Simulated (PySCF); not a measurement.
CBr₂Cl₂. Atoms are numbered in the order given.

```xyz
5

Cl     0.0000     1.4411    -1.4102
C      0.0000     0.0000    -0.3983
Cl     0.0000    -1.4411    -1.4102
Br    -1.5721     0.0000     0.7191
Br     1.5721     0.0000     0.7191
```
Charge 0, spin multiplicity 1.

Geometry optimised at ωB97X-D3(BJ)/def2-SVP.

Method: PBE/def2-TZVP in PySCF.

ESP charges are fitted to the potential on shells at 1.4 to 2.0 van der Waals radii. Atomic charges (e):

```tsv
atom	Mulliken	Löwdin	ESP fit	IAO	meta-Löwdin
Cl1	-0.01	0.38	(withheld)	0.02	0.00
C2	0.03	-1.35	(withheld)	-0.13	-0.03
Cl3	-0.01	0.38	(withheld)	0.02	0.00
Br4	0.00	0.30	(withheld)	0.05	0.02
Br5	0.00	0.30	(withheld)	0.05	0.02
```

Task: Fill in the missing entries. (An estimate is asked for; the answer gives what the named calculation found.)

Result: 
- Cl1, ESP fit: 0.18
- C2, ESP fit: -0.69
- Cl3, ESP fit: 0.18
- Br4, ESP fit: 0.16
- Br5, ESP fit: 0.16

Computed Mayer and Wiberg (Löwdin basis) orders of the bonds:
| bond | Mayer | Wiberg |
|---|---|---|
| Cl1–C2 | 1.16 | 1.72 |
| C2–Cl3 | 1.16 | 1.72 |
| C2–Br4 | 1.10 | 1.62 |
| C2–Br5 | 1.10 | 1.62 |
